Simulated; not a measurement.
Reaction: SrF2 (SMILES [F][Sr][F]) → SrF2+ (parent SMILES [F][Sr][F], doublet) + e-
Each species at its own B3LYP-D3(BJ)/def2-TZVP minimum. The neutral is a bent F-Sr-F with the fluorines apart; in the cation they have drawn together into an F-F bond, much like F2- side-on to Sr2+, so the ionisation energy includes this rearrangement.

Quantity: adiabatic ionisation energy (electronic), in eV. UHF or UKS for unpaired electrons; spin-orbit terms are left out. Correlated methods leave the cores frozen (noble-gas shells, and filled d and f shells in the p block). Past Kr the def2 sets carry scalar-relativistic core potentials. CBS(X,Y): correlation extrapolated as X^-3, Hartree-Fock from the larger set. A bracket is a step between two methods taken in the basis named. The UHF reference of F2Sr+ (parent SMILES [F][Sr][F], doublet) is spin-contaminated (<S^2> up to 0.05 over the pure value in the sets run). The determinant of F2Sr+ (parent SMILES [F][Sr][F], doublet) is a saddle point of the SCF energy; a lower one exists, which strains HF and MP2. The spin of F2Sr+ (parent SMILES [F][Sr][F], doublet) was assumed. Its coupled-cluster runs keep the saddle-point determinant because its CCSD energy is below that of the lower SCF solution.

CCSD(T)/CBS(def2-TZVPP,def2-QZVPP) + [CCSDT(Q) - CCSD(T)]/def2-TZVPP gives 10.57 eV.

Q: What does PBE/def2-TZVPD give here, and how do the other levels compare?

A: PBE gives 10.01 eV, 0.56 eV below it. Differences of the others: r2SCAN/def2-TZVPD -0.62; B3LYP/def2-TZVPD -0.28; PBE0/def2-TZVPD -0.39; CCSD(T)/CBS(def2-TZVPP,def2-QZVPP) 0.04 eV.
